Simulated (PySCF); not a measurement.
Al(H)2(Me)(SH2) (CH7AlS), SMILES S.[CH3][AlH2] (of its parts, which are bonded in the computed structure), neutral, multiplicity 1.

Geometry optimised at B3LYP-D3(BJ)/def2-SVP.

All values below come from TDDFT-CAM-B3LYP/def2-SVPD run with PySCF 2.14.0.

Vertical excitations. Gas-phase values at a fixed geometry. State labels are in the subgroup Cs.

Computed UV-visible absorptions:
| state | symmetry | energy (eV) | λ (nm) | f | main pairs |
|---|---|---|---|---|---|
| S1 | A' | 6.37 | 195 | 0.004 | HOMO→LUMO 81 % |
| S2 | A" | 6.51 | 190 | 0.003 | HOMO−1→LUMO 59 %, HOMO−1→LUMO+2 23 % |
| S3 | A" | 6.66 | 186 | 0.000 | HOMO−2→LUMO+1 67 %, HOMO→LUMO+1 22 % |
| S4 | A' | 6.72 | 185 | 0.038 | HOMO→LUMO+2 77 % |
| S5 | A" | 6.90 | 180 | 0.006 | HOMO→LUMO+1 73 %, HOMO−2→LUMO+1 17 % |
| S6 | A' | 7.00 | 177 | 0.000 | HOMO−1→LUMO+1 64 %, HOMO−2→LUMO 33 % |
| S7 | A" | 7.03 | 176 | 0.020 | HOMO−1→LUMO+2 62 %, HOMO−1→LUMO 23 % |
| S8 | A' | 7.11 | 174 | 0.101 | HOMO−2→LUMO 54 %, HOMO−1→LUMO+1 34 % |
| S9 | A' | 7.74 | 160 | 0.217 | HOMO→LUMO+6 55 %, HOMO→LUMO+3 27 % |
| S10 | A" | 7.76 | 160 | 0.000 | HOMO−1→LUMO+3 37 %, HOMO−1→LUMO+6 36 %, HOMO−1→LUMO+5 13 % |
| T1 | A" | 6.10 | 203 | 0 | HOMO−1→LUMO+2 39 %, HOMO−1→LUMO 34 %, HOMO−1→LUMO+6 6 % |
| T2 | A' | 6.16 | 201 | 0 | HOMO→LUMO 50 %, HOMO→LUMO+2 29 % |
| T3 | A" | 6.19 | 200 | 0 | HOMO−2→LUMO+1 79 % |
| T4 | A' | 6.42 | 193 | 0 | HOMO→LUMO+2 33 %, HOMO−2→LUMO 33 %, HOMO→LUMO 22 % |
Triplets are in the Tamm–Dancoff approximation, which puts them higher than full response would, so one can lie above its singlet here.
